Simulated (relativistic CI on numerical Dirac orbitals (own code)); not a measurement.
# One change at a time: Db49+

Base calculation: Dirac-Coulomb-Breit CI, separate exchange-only KLI orbitals for each configuration, model QED (radiative potential, 1s self-energy scaled to tabulated hydrogen-like ionisation energies), unscaled Slater integrals.

Configuration list (outside the closed core [Ar] 3d10): 4s²4p⁶4d¹⁰4f¹⁰, 4s²4p⁶4d⁹4f¹¹, 4s²4p⁶4d⁸4f¹², 4s²4p⁶4d¹⁰4f⁹5s, 4s²4p⁵4d¹⁰4f¹¹, 4s²4p⁶4d¹⁰4f⁸5s², 4s²4p⁴4d¹⁰4f¹², 4s4p⁶4d¹⁰4f¹¹, 4s²4p⁵4d⁹4f¹², 4p⁶4d¹⁰4f¹², 4s4p⁶4d⁹4f¹². Levels of other configurations are missing.

Variants: (1) valence Slater integrals scaled by 0.9; (2) configuration mixing switched off; (3) QED terms removed. Shifts of the energy above 4s²4p⁶4d¹⁰4f¹⁰ ⁵I8, in cm⁻¹, for the lowest level and the first level of each name with at least 55 % of one term (blank where a level changes its place among those of its configuration and J or its character, or is not in the variant):

```tsv
Level	Base	Δ(1)	Δ(2)	Δ(3)
4s²4p⁶4d¹⁰4f¹⁰ ⁵I8	0	0	0	0
4s²4p⁶4d¹⁰4f¹⁰ ⁵I7	205043	+1737	-163	-724
4s²4p⁶4d¹⁰4f¹⁰ ³L9	277271	-6686	-1463	-706
4s²4p⁶4d¹⁰4f¹⁰ ³M10	307235	-9738	-2462	-718
4s²4p⁶4d¹⁰4f¹⁰ ³F2	385149	-14244	+7904	-747
4s²4p⁶4d¹⁰4f¹⁰ ⁵I6	436173	+172	+1126	-1416
4s²4p⁶4d¹⁰4f¹⁰ ⁵F2	482327		+4252	-1370
4s²4p⁶4d¹⁰4f¹⁰ ³M9	510712	-7970	-2107	-1434
4s²4p⁶4d¹⁰4f¹⁰ ⁵G4	511770	-6528	+4330	-1419
```

At this charge energies of transitions that change n are usually good to better than 1 %, and those within a shell (Δn = 0) to a few per cent.

Ionisation energy from the two ground configurations alone: base 2683.95 eV.

LS names give the leading component of a level, which can be under half, so a name can repeat, a term be missing and a line seem to break the LS rules.

Run times: 4 timed runs behind this took 0.98 to 1.3 s of wall time each, on one thread (processor not recorded).
